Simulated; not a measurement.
Species: Dy II. Configuration: [Xe] 4f10 5f1 (not the ground configuration). Calculated with a radial shooting solver on a logarithmic mesh with Libxc functionals: scalar-relativistic Kohn-Sham, r2SCAN, spin-polarised, spherical densities, finite nucleus; open shells are filled with parallel spins first (spin-orbit coupling, left out, can overturn this in heavy ions); meta-GGA in the generalised Kohn-Sham scheme; Fermi nuclear charge, rms radius 5.2218 fm.

Unscreened Slater integrals over Kohn-Sham orbitals (eV). They are taken over the spin-up orbitals. Empty in this configuration: 6s.

integral,value
"F0(5f,5f)",2.7491
"F2(5f,5f)",1.5431
"F4(5f,5f)",1.0334
"F6(5f,5f)",0.76554
"F0(5f,4f)",3.4437
"F2(5f,4f)",0.094333
"F4(5f,4f)",0.019799
"F6(5f,4f)",0.010851
"G0(5f,4f)",0.022873
"G2(5f,4f)",0.018197
"G4(5f,4f)",0.012230
"G6(5f,4f)",0.0089735
"F0(5f,5p)",3.4291
"F2(5f,5p)",0.21666
"G2(5f,5p)",0.011309
"G4(5f,5p)",0.0084848
"F0(5f,5s)",3.4323
"G3(5f,5s)",0.0044873
"F0(5f,6s)",3.3774
"G3(5f,6s)",0.36502
"F0(4f,4f)",30.285
"F2(4f,4f)",14.045
"F4(4f,4f)",8.7471
"F6(4f,4f)",6.2752
"F0(4f,5p)",19.274
"F2(4f,5p)",6.6519
"G2(4f,5p)",3.6266
"G4(4f,5p)",2.7505
"F0(4f,5s)",21.753
"G3(4f,5s)",4.1975
"F0(4f,6s)",8.9015
"G3(4f,6s)",0.34629
"F0(5p,5p)",16.144
"F2(5p,5p)",8.6858
"F0(5p,5s)",17.324
"G1(5p,5s)",11.549
"F0(5p,6s)",8.4812
"G1(5p,6s)",0.66362
"F0(5s,5s)",18.884
"F0(5s,6s)",8.6203
"G0(5s,6s)",0.36264
"F0(6s,6s)",6.8006

Derived for the open shells (J is the average intra-shell exchange parameter used in DFT+U). 4f: F4/F2 = 0.623, F6/F2 = 0.447, J = (286 F2 + 195 F4 + 250 F6)/6435 = 1.133 eV. 5f: F4/F2 = 0.670, F6/F2 = 0.496, J = (286 F2 + 195 F4 + 250 F6)/6435 = 0.1296 eV.

Run time: the calculation behind this took 0.74 s on one thread (processor not recorded).
